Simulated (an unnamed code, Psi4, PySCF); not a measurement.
C4H12O4Ti (SMILES C[O][Ti]([O]C)([O]C)[O]C), singlet, at a GFN2-xTB geometry (such geometries of metal compounds can be far from the true shape). Base run: PySCF with B3LYP/STO-3G.

Here is a job for PySCF.
```python
from pyscf import gto, scf, dft

mol = gto.Mole()
mol.atom = '''
    Ti    0.19602624   -0.03307698    0.08517431
    O    -1.51939867    0.14731289    0.35357079
    C    -1.98994423    0.64490125    1.57025692
    H    -1.59867019    1.66230384    1.74866106
    H    -3.08982221    0.68845792    1.54398018
    H    -1.68060457   -0.00915351    2.40409188
    O     0.33180974   -0.84766475   -1.42954178
    C    -0.42435284   -0.66480244   -2.58306497
    H     0.01990371    0.11992038   -3.21776086
    H    -0.44832220   -1.60085573   -3.16140320
    H    -1.46054878   -0.38028409   -2.32597764
    O     0.88996103   -0.95604241    1.37931825
    C     0.88730172   -2.34777466    1.38082381
    H     1.41376826   -2.74208824    0.49486502
    H     1.39712590   -2.71598517    2.28409083
    H    -0.14871883   -2.73233309    1.38303900
    O     0.89298050    1.55622209    0.11421783
    C     0.65260328    2.51505484   -0.86437782
    H    -0.40364078    2.48363879   -1.19361958
    H     0.86303675    3.51669816   -0.45871038
    H     1.30744687    2.35447787   -1.73743967
'''
mol.basis = 'sto-3g'
mol.verbose = 3
mol.build()

mf = dft.RKS(mol)
mf.xc = 'b3lyp'
mf.kernel()
```

The same geometry, method and basis name were run in the unnamed code and Psi4 and PySCF, at each program's defaults and at the settings that a row names. The base is PySCF at its defaults. Differences at the defaults can come from grids, fitting, cores and function types together.

```json
[
 {"code and settings": "PySCF, defaults (exact integrals, its default grid, spherical functions)", "ΔE vs base (mEh)": "0.000", "basis functions": "70", "E (Eh)": "-1295.48837", "SCF cycles": "9", "dipole (D)": "1.25"},
 {"code and settings": "Psi4, defaults (density fitting with its default set, its default grid, spherical functions)", "ΔE vs base (mEh)": "-3.507", "basis functions": "70", "E (Eh)": "-1295.49188", "SCF cycles": "8", "dipole (D)": "1.25"},
 {"code and settings": "unnamed code, defaults (factorised integrals, its default grid, spherical functions)", "ΔE vs base (mEh)": "-0.009", "basis functions": "70", "E (Eh)": "-1295.48838", "SCF cycles": "-", "dipole (D)": "-"},
 {"code and settings": "PySCF, density fitting with def2-universal-jkfit", "ΔE vs base (mEh)": "-3.462", "basis functions": "70", "E (Eh)": "-1295.49183", "SCF cycles": "9", "dipole (D)": "1.25"},
 {"code and settings": "PySCF, fine grid", "ΔE vs base (mEh)": "-0.013", "basis functions": "70", "E (Eh)": "-1295.48839", "SCF cycles": "9", "dipole (D)": "1.25"},
 {"code and settings": "Psi4, exact integrals, spherical functions, fine grid", "ΔE vs base (mEh)": "-0.012", "basis functions": "70", "E (Eh)": "-1295.48838", "SCF cycles": "11", "dipole (D)": "1.25"},
 {"code and settings": "unnamed code, high accuracy", "ΔE vs base (mEh)": "-0.013", "basis functions": "70", "E (Eh)": "-1295.48839", "SCF cycles": "-", "dipole (D)": "-"}
]
```
